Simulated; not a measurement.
Ideal-gas functions of `[OH][In][F]` radical at 800 K and 1 bar, from a frequency run at PBE0-D4/def2-TZVP.

Molar mass 150.82 g/mol, point group Cs (symmetry number 1), electronic degeneracy 2, moments of inertia 30.598, 103.678, 134.276 u Å². Harmonic wavenumbers (cm⁻¹, unscaled): 129, 261, 535, 566, 777, 3867.

Use S(trans) = R[1.5 ln M + 2.5 ln T − 1.1517]; rotational temperatures θ = 24.2544 K / I; S(rot) = R[ln(√π/σ · √(T³/θAθBθC)) + 1.5]; for each mode x = 1.438777 ν̃/T, S = R[x/(eˣ − 1) − ln(1 − e⁻ˣ)] and H = RT x/(eˣ − 1); 1 cm⁻¹ = 0.0119627 kJ/mol; R = 8.31446 J/(mol·K).

By hand: the entropy, in J/(mol·K).

Translation 191.9. Rotation: θ = 0.7927, 0.2339, 0.1806 K, giving 114.7. Vibration, mode by mode: 20.48, 14.68, 8.95, 8.52, 6.18, 0.06, in all 58.9. Electronic 5.8. Sum 371.3 J/(mol·K).

By hand: H − E and G − E in kJ/mol, counted from the electronic energy.

Zero-point energy ½ × 6135 × 0.0119627 = 36.7; thermal vibration 22.0; translation, rotation and pV give 4 RT = 26.6. H − E = 85.3 kJ/mol, and G − E = 85.3 − 800 × 371.3/1000 = -211.7 kJ/mol.

Vibration gives 16 % of the entropy, 20.5 J/(mol·K) of it from the mode under 150 cm⁻¹: soft modes count most, and the harmonic formula is weakest for them. The sum counts one conformer and one mirror image; others add a mixing term.

Wall-clock times of runs on this molecule (4 atoms): PBE0-D4/def2-TZVP relaxation, 12 s; PBE0-D4/def2-TZVP vibrational analysis, 42 s. They ran on 2 threads of AMD EPYC 7R13. The hosts were shared with other jobs. The program was a development build.
